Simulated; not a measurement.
One change: `N[CH2][GeH]([F])[SH]` becomes `N[CH2][GeH]([OH])[F]`.

PBE0-D4/def2-TZVP geometries, multiplicity 1. Each molecule was computed in one conformer, which needn't be the lowest.

Scalar relativity is left out up to krypton.

| property | `N[CH2][GeH]([F])[SH]` |
| --- | --- |
| LUMO energy (PBE/def2-TZVPP) / eV | -0.68 |
| HOMO–LUMO gap (PBE/def2-TZVPP) / eV | 5.08 |
| size of the dipole moment (PBE/def2-TZVPP) / D | 3.30 |
| size of the dipole moment (ωB97M-V/def2-TZVPP) / D | 3.44 |
| HOMO–LUMO gap (ωB97M-V/def2-TZVPP) / eV | 11.49 |
| LUMO energy (B3LYP/def2-TZVPP) / eV | -0.03 |

Question: Give the same properties after the change, and the shifts. (Best estimate.)

Answer: Computed: 
```tsv
property	`N[CH2][GeH]([OH])[F]`	shift
LUMO energy (PBE/def2-TZVPP) / eV	-0.43	0.25
HOMO–LUMO gap (PBE/def2-TZVPP) / eV	5.31	0.23
size of the dipole moment (PBE/def2-TZVPP) / D	2.48	-0.82
size of the dipole moment (ωB97M-V/def2-TZVPP) / D	2.56	-0.88
HOMO–LUMO gap (ωB97M-V/def2-TZVPP) / eV	11.58	0.09
LUMO energy (B3LYP/def2-TZVPP) / eV	0.10	0.13
```

Dipoles are sizes alone; their direction can turn.

B3LYP here is the variant with VWN-RPA as its local correlation; programs differ in this.

Positive LUMOs are unbound, so they and the gaps depend on the basis.

Wall times of runs on species here (11 atoms): PBE0-D4/def2-TZVPP single point (2 runs), 3.4 to 6 s each on 2 to 4 threads; PBE0-D4/def2-TZVP relaxation (2 runs), 35 to 45 s each on 2 to 4 threads, plus one NVIDIA H100 GPU for one of the runs. They ran on AMD EPYC 7R13 or Arm Neoverse V1. The hosts and some GPUs were shared, so the times are rough. The program was a development build.
